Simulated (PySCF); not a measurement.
C$_{5}$H$_{9}$NO, singlet, at a GFN2-xTB geometry. Base run: WB97X/6-31G (PySCF).

The PySCF input:
```python
from pyscf import gto, scf, dft

mol = gto.Mole()
mol.atom = '''
    C     2.10718030   -0.10566990    0.05077275
    N     0.69270521    0.08905907   -0.09332066
    C     0.14997135    0.98033666   -1.08972839
    C    -1.32752946    1.09849129   -0.69883366
    C    -1.60250964   -0.19679329    0.06324944
    C    -0.23541035   -0.62430679    0.57963264
    O    -0.00257823   -1.45674522    1.42691988
    H     2.59806457    0.83177957    0.32361649
    H     2.54565104   -0.47833752   -0.87929269
    H     2.25899065   -0.83912003    0.84118692
    H     0.27013507    0.54960589   -2.09371243
    H     0.67024368    1.94223616   -1.06616009
    H    -1.46840915    1.95525366   -0.03929380
    H    -1.97158737    1.22354647   -1.56688659
    H    -2.30886961   -0.08111558    0.88246881
    H    -1.97274293   -0.98564829   -0.59459778
'''
mol.basis = '6-31g'
mol.verbose = 4
mol.build()

mf = dft.RKS(mol)
mf.xc = 'wb97x'
mf.kernel()
mf.analyze()
```

Variants of this job, named by their change:

```tsv
change	ΔE vs base (mEh)	grid points	electrons on the grid
base	0.000	186848	53.99999
grids.atom_grid = (30, 110)	0.378	39384	53.99875
grids.radi_method = delley	0.000	200712	53.99999
grids.atom_grid = (150, 974)	0.001	1292760	54.00000
grids.level = 0	-60.038	13160	54.02929
grids.atom_grid = (75, 302)	0.000	232120	54.00000
grids.atom_grid = (99, 590)	0.001	517360	54.00000
grids.level = 1	-0.620	58448	53.99980
small_rho_cutoff = 0	0.000	186848	53.99999
grids.level = 2	0.007	126592	53.99999
grids.atom_grid = (50, 194)	0.028	105440	53.99986
```
